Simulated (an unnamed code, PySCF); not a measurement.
System: GeH₅, net charge -1, singlet state. 
Structure (B3LYP-D3(BJ)/def2-TZVP (unnamed code) minimum search):
SMILES: [GeH5-]
```xyz
6

Ge     0.0000     0.0000     0.0000
H      0.0133    -0.0229     1.7251
H     -0.0133     0.0229    -1.7251
H      1.5900     0.0211    -0.0120
H     -0.8131     1.3664     0.0244
H     -0.7769    -1.3875    -0.0124
```
Charge -1, spin multiplicity 1.

Quantity: vertical triplet-singlet gap (E(triplet) - E(singlet); each state is the SCF solution reached for its spin; the molecule has degenerate orbitals, so one determinant may break the symmetry), in eV. Cores are frozen in the correlated levels unless marked. Open shells are spin-unrestricted. Spin-orbit coupling is left out. The frozen core is the preceding noble-gas configuration, with the filled d and f shells of earlier blocks. Non-relativistic. Anions need diffuse functions: def2-D sets add few. The triplet's highest occupied orbital lies above zero (+0.06 hartree with M06-2X): that electron is unbound and held only by the finite basis, so the gaps apply to these basis sets and would fall with more diffuse ones. 

| level | program | vertical triplet-singlet gap (eV) |
|---|---|---|
| BHLYP/def2-TZVPD | unnamed code | 3.01 |
| M06-2X/def2-TZVPD | PySCF | 3.08 |
| wB97M-V/def2-TZVPD | unnamed code | [?] |
| wB97X-V/def2-TZVPD | unnamed code | 3.23 |
| SCS-MP2/def2-TZVPPD | unnamed code | 3.38 |

### Question
Complete the blanks.

### Answer

- wB97M-V/def2-TZVPD, vertical triplet-singlet gap (eV): 3.12
